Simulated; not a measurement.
Input:

```yaml
crystal:
  periodic: [false, false, false]
  atoms:
    - { symbol: C, position_ang: [-0.2432, -1.6559, -0.6436] }
    - { symbol: C, position_ang: [0.5481, -0.3768, -0.4733] }
    - { symbol: "N", position_ang: [1.8142, -0.4629, -0.9803] }
    - { symbol: C, position_ang: [0.1707, 0.7684, 0.1019] }
    - { symbol: F, position_ang: [0.9723, 1.7889, 0.1734] }
    - { symbol: C, position_ang: [-1.2612, 1.0055, 0.6993] }
    - { symbol: O, position_ang: [-1.1081, 1.7186, 1.9257] }
    - { symbol: H, position_ang: [-0.0896, -2.0199, -1.6587] }
    - { symbol: H, position_ang: [-1.3601, -1.3996, -0.532] }
    - { symbol: H, position_ang: [-0.0152, -2.3652, 0.1114] }
    - { symbol: H, position_ang: [2.4425, 0.2754, -0.589] }
    - { symbol: H, position_ang: [2.2803, -1.3793, -0.8401] }
    - { symbol: H, position_ang: [-1.74964, 1.2092, 2.48162] }
    - { symbol: H, position_ang: [-1.895, 1.5986, 0.0325] }
    - { symbol: H, position_ang: [-0.4328, 2.3607, 1.7869] }
basis:
  gaussian: { orbitals: "6-31G*" }
hamiltonian:
  xc: lda
relax:
  f_tol: 0.02
  max_steps: 50
```

Command:

```bash
$ dft run input.yaml --threads 2 --pin off --max-ram 3072MiB --backend cpu --events-out ev --progress --plain --runs-dir out
```

Hardware: 2 threads of Arm Neoverse V2, with other jobs on the host.

Problem. Roughly how long does this run take, and how much memory?

Solution. 82 s, with a peak of 0.16 GiB, for 50 ionic steps.
